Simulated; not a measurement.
Reactions of AlH$_{6}$PSi (`[SiH3][AlH][PH2]`).

Computed with an electronic-structure code on PBE0-D4/def2-TZVP structures; ΔE is electronic, products minus reactants. CCSD(T)/CBS adds triple-zeta CCSD(T) − MP2 to the extrapolated MP2 energy (def2 sets, frozen cores). This one scheme is used for every species. Functionals use def2-TZVPP. def2 core potentials past Kr. For Br, Ga, Ge, Se, Sn outer-core shells are correlated without core-valence functions, which leaves a few kJ/mol of doubt a bond. Scalar relativity is left out up to krypton. One conformer a species, not always the lowest.

```json
{"reaction": "`[SiH3][AlH][PH2]` + `C[SeH]` → `C[Se]P` + `[AlH2][SiH3]`", "B2PLYP (kcal/mol)": "8.1", "CCSD/CBS(def2) (kcal/mol)": "8.3"}
{"reaction": "`[SiH3][AlH][PH2]` + silanol → `[SiH3][O][AlH][SiH3]` + PH₃", "B2PLYP (kcal/mol)": "-28.4", "CCSD/CBS(def2) (kcal/mol)": "-27.6"}
{"reaction": "`[SiH3][AlH][PH2]` + `[GaH2][SnH3]` → `[PH2][GaH2]` + `[SiH3][AlH][SnH3]`", "B2PLYP (kcal/mol)": "2.4", "CCSD/CBS(def2) (kcal/mol)": "2.3"}
{"reaction": "`[SiH3][AlH][PH2]` + `F[SiH2]B[SiH3]` → `[SiH3][BH][AlH][SiH3]` + `F[SiH2]P`", "B2PLYP (kcal/mol)": "8.1", "CCSD/CBS(def2) (kcal/mol)": "7.9"}
{"reaction": "`[SiH3][AlH][PH2]` + HBr → `[SiH3][AlH][Br]` + PH₃", "B2PLYP (kcal/mol)": "-29.1", "CCSD/CBS(def2) (kcal/mol)": "-29.2"}
{"reaction": "`[SiH3][AlH][PH2]` + `C[SiH2]O` → `C[SiH](O)P` + `[AlH2][SiH3]`", "B2PLYP (kcal/mol)": "8.2", "CCSD/CBS(def2) (kcal/mol)": "8.0"}
{"reaction": "`[SiH3][AlH][PH2]` + `[OH][GeH2][SH]` → `[PH2][GeH2][SH]` + `[OH][AlH][SiH3]`", "B2PLYP (kcal/mol)": "-20.4", "CCSD/CBS(def2) (kcal/mol)": "-20.3"}
{"reaction": "`[SiH3][AlH][PH2]` + `F[SiH]([SiH3])C[SiH3]` → `F[SiH]([SiH3])P` + `[SiH3][CH2][AlH][SiH3]`", "B2PLYP (kcal/mol)": "7.5", "CCSD/CBS(def2) (kcal/mol)": "8.0"}
{"reaction": "`[SiH3][AlH][PH2]` + dimethylamine → `CN(C)P` + `[AlH2][SiH3]`", "B2PLYP (kcal/mol)": "17.0", "CCSD/CBS(def2) (kcal/mol)": "17.1"}
{"reaction": "`[SiH3][AlH][PH2]` + `BN([SiH3])CC` → `[BH2][AlH][SiH3]` + `CCN([SiH3])P`", "B2PLYP (kcal/mol)": "58.0", "CCSD/CBS(def2) (kcal/mol)": "56.5"}
```

Question: Give the CCSD(T)/CBS values in the same order. (Estimate.)

Answer: The calculation gave: 8.4, -26.8, 2.2, 7.9, -28.5, 7.9, -20.1, 8.0, 17.3, 57.4 kcal/mol.

Largest T1 diagnostic: 0.014, for `[SiH3][AlH][PH2]`.

Wall times of runs on species here (2 to 15 atoms): PBE0-D4/def2-TZVPP single point (28 runs), 0.5 to 14 s each on 2 to 4 threads, plus one NVIDIA H100 GPU for 2 of the runs; PBE0-D4/def2-TZVP relaxation (28 runs), 2.5 s to 1.9 min each on 2 to 4 threads, plus one NVIDIA H100 GPU for 2 of the runs; CCSD(T)/def2-TZVPP single point (28 runs), 0.89 s to 24 min each on 2 to 4 threads, plus one NVIDIA H100 GPU for 2 of the runs; PBE0-D4/def2-TZVP vibrational analysis (22 runs), 3.5 s to 7.2 min each on 2 to 4 threads. They ran on various AMD EPYC and Arm Neoverse processors (where recorded). Some hosts and some GPUs were shared, and the program was a development build.
